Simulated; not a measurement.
Compare A (`C=C[NH][GeH2][F]`) with its isomer B (`[CH3][GeH2][C](=N)F`).

Gas-phase electronic energies from the program, PBE0-D4/def2-TZVP geometries. CCSD(T)/CBS adds triple-zeta CCSD(T) − MP2 to the extrapolated MP2 energy (def2 sets, frozen cores). DFT in def2-TZVPP. B3LYP here is the variant with VWN-RPA as its local correlation; programs differ in this. For Ge outer-core shells are correlated without core-valence functions, which leaves a few kJ/mol of doubt a bond. Scalar relativity is left out up to krypton. One conformer a species, not always the lowest.

Task: Which isomer does CCSD(T)/CBS put lower? Give the gap. (Best estimate.)

Result: the program gave: A, by 108.9 kJ/mol.

Task: Give E(B) − E(A) in kJ/mol with ωB97M-V, MP2/def2-TZVPP, B3LYP-D4, PBE-D4, HF/def2-TZVPP, r2SCAN-D4, B2PLYP. (Estimate.)

Result: Computed: ωB97M-V 101.2, MP2/def2-TZVPP 112.3, B3LYP-D4 107.0, PBE-D4 92.1, HF/def2-TZVPP 124.0, r2SCAN-D4 100.8, B2PLYP 109.5. None reverses the order clearly.

Largest T1 diagnostic: 0.013.

In def2-TZVPP, CCSD(T) changes the Hartree–Fock value by −20.7 kJ/mol (the triples alone add −3.3 kJ/mol) and MP2 changes it by −11.6 kJ/mol. From PBE to PBE0 (25 % exact exchange), in def2-TZVPP and without D4, E(B) − E(A) moves by +8.0 kJ/mol.

Wall times of runs on species here (11 atoms): PBE-D4/def2-TZVPP single point (2 runs), 2.3 to 2.8 s each; CCSD(T)/def2-TZVPP single point (2 runs), 4.2 to 5.2 min each. They ran on 4 threads of Arm Neoverse V1 or Arm Neoverse V2. The hosts were shared, so the times are rough. The program was a development build.
